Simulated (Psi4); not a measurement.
trans-dichloroethylene (C$_{2}$H$_{2}$Cl$_{2}$), singlet, at a GFN2-xTB geometry. Base run: Psi4 1.11 with CAM-B3LYP/def2-SV(P).

The Psi4 input:
```
memory 2 GB

molecule {
0 1
Cl    2.10328556    0.36099099    0.01830268
C     0.55226406   -0.36482497   -0.00124048
C    -0.55226406    0.36482497    0.00124048
Cl   -2.10328556   -0.36099099   -0.01830268
H     0.55829032   -1.44326218   -0.01538865
H    -0.55829032    1.44326218    0.01538865
}

set {
  basis def2-sv(p)
}

energy('cam-b3lyp')
print_variables()
```

The base run was repeated with changes; each row names its change, and settings that it needs were set with it.

| change | ΔE vs base (µEh) | SCF cycles | grid points | basis functions | outcome |
|---|---|---|---|---|---|
| base | 0.0 | 8 | 126418 | 68 | converged |
| scf_type = out_of_core | 32.7 | 8 | 126418 | 68 | converged |
| df_basis_scf = cc-pvqz-jkfit | -270 | 8 | 126418 | 68 | converged |
| dft_radial_scheme = mura | 1.8 | 8 | 129290 | 68 | converged |
| cholesky_tolerance = 1e-3 (with scf_type cd) | - | - | - | - | input refused |
| guess = sap | 0.0 | 10 | 126418 | 68 | converged |
| scf_type = dfdirj+cosx | - | - | - | - | input refused |
| dft_nuclear_scheme = stratmann | -4.3 | 8 | 117376 | 68 | converged |
| dft_radial_scheme = multiexp | -2.1 | 8 | 134628 | 68 | converged |
| level_shift = 0.3 | 0.0 | 8 | 126418 | 68 | converged |
| dft_spherical_points = 590 | -3.5 | 8 | 246788 | 68 | converged |
| basis_guess = true | 0.0 | 7 | 126418 | 68 | converged |
| level_shift = 1.0 | 0.0 | 8 | 126418 | 68 | converged |

- cholesky_tolerance = 1e-3 (with scf_type cd): ended with `psi4.driver.p4util.exceptions.ValidationError: SCF: SCF_TYPE (CD) not supported for range-separated functionals, plese use SCF_TYPE = 'DF' to automatically select the correct JK build.`
- scf_type = dfdirj+cosx: ended with `psi4.driver.p4util.exceptions.ValidationError: SCF: SCF_TYPE (DFDIRJ+COSX) not supported for range-separated functionals, plese use SCF_TYPE = 'DF' to automatically select the correct JK build.`
